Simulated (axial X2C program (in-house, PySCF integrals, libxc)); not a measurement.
# How long does At₂ take?

A bond scan computed with an axial X2C code built on PySCF integrals. Basis: At dyall-cv3z [12s14p10d5f1g] (cores contracted in-house).

Input:
```json
{"zs": [85, 85], "q": 0, "bas": ["dyall-cv3z", "dyall-cv3z"], "levels": ["PBE0", "HF", "PBE", "B97-3", "PW91"], "cc": true, "r0": 2.94, "thr": -2.0, "nmax": 140}
```
```bash
python so2c.py task.json out
```

Keys: zs atomic numbers; q charge; bas basis sets; levels methods; cc coupled cluster on or off; r0 starting distance in Å; thr threshold in hartree for freezing inner shells (an s shell follows its p shell); nmax most natural virtual spinors. HF also brings MP2.

Hardware: 2 threads of AMD EPYC 9R45 96-Core Processor (Zen 5), with other jobs on the host.

Wall time of one point of each curve, integrals apart:

| Hamiltonian | level | points | seconds a point |
| --- | --- | --- | --- |
| spin-free | PBE0 | 12 | 0.37 |
| spin-free | HF | 12 | 0.23 |
| spin-free | CCSD(T) (34 electrons, 136 virtuals) | 7 | 50 |
| spin-free | PBE | 12 | 0.23 |
| spin-free | B97-3 | 12 | 0.38 |
| spin-free | PW91 | 12 | 0.22 |
| 2c | PBE0 | 12 | 0.64 |
| 2c | HF | 12 | 0.53 |
| 2c | CCSD(T) (34 electrons, 140 virtuals) | 7 | 57 |
| 2c | PBE | 12 | 0.26 |
| 2c | B97-3 | 12 | 0.63 |
| 2c | PW91 | 12 | 0.26 |

The rest:

Search with its distance optimisation 21 s, atoms 31 s, whole task 890 s. Coupled cluster runs on the points near the minimum only. The program drops outer points, and coupled cluster, when its time limit (not in the input) nears; MP2, further determinants and curves that did not converge are not in the table.
